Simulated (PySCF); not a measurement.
C2H7FOSi. Atoms are numbered in the order given.

```xyz
12

Si    -0.4438     0.3701     0.2407
O     -1.2018    -1.0251     0.7643
F     -1.4060     1.1618    -0.8315
C      1.1817     0.0194    -0.6305
C      2.1839    -0.7658     0.2285
H     -0.3107     1.2192     1.4627
H     -1.3038    -1.7223     0.0932
H      0.9509    -0.5272    -1.5725
H      1.6103     0.9931    -0.9555
H      2.4562    -0.2084     1.1487
H      3.1249    -0.9754    -0.3197
H      1.7606    -1.7378     0.5549
```

Geometry: PBE-D3(BJ)/def2-SVP. The values are those of a single conformer.

Computed with PySCF with PBE0/def2-TZVP.

Atomic charges (e):

| atom | Mulliken | Löwdin | meta-Löwdin | IAO |
|---|---|---|---|---|
| Si1 | 0.67 | 0.10 | 1.25 | 1.40 |
| O2 | -0.53 | -0.13 | -0.74 | -0.79 |
| F3 | -0.34 | -0.03 | -0.52 | -0.55 |
| C4 | -0.36 | -0.41 | -0.48 | -0.59 |
| C5 | -0.36 | -0.34 | [?] | -0.41 |
| H6 | -0.05 | -0.04 | [?] | -0.16 |
| H7 | 0.33 | 0.19 | 0.35 | 0.37 |
| H8 | 0.13 | 0.15 | [?] | 0.15 |
| H9 | 0.13 | 0.15 | [?] | 0.16 |
| H10 | 0.13 | 0.13 | [?] | 0.14 |
| H11 | 0.13 | 0.12 | [?] | 0.14 |
| H12 | 0.12 | 0.12 | [?] | 0.14 |

**Question.** Fill in the missing entries. (Estimate from the structure and the level; the computed values follow.)

**Answer.** 
- C5, meta-Löwdin: -0.33
- H6, meta-Löwdin: -0.12
- H8, meta-Löwdin: 0.12
- H9, meta-Löwdin: 0.13
- H10, meta-Löwdin: 0.11
- H11, meta-Löwdin: 0.12
- H12, meta-Löwdin: 0.11

**Question.** Give the Mayer and Wiberg (Löwdin basis) orders of the bonds. (The exact figures need the calculation; the answer reports its results.)

**Answer.** 
```
bond    Mayer  Wiberg
------  -----  ------
Si1–O2   1.18    1.66
Si1–F3   1.06    1.64
Si1–C4   1.00    1.12
C4–C5    0.99    1.32
Si1–H6   0.94    0.91
O2–H7    0.87    1.01
C4–H8    0.93    0.84
C4–H9    0.93    0.84
C5–H10   0.97    0.91
C5–H11   0.96    0.91
C5–H12   0.97    0.91
```
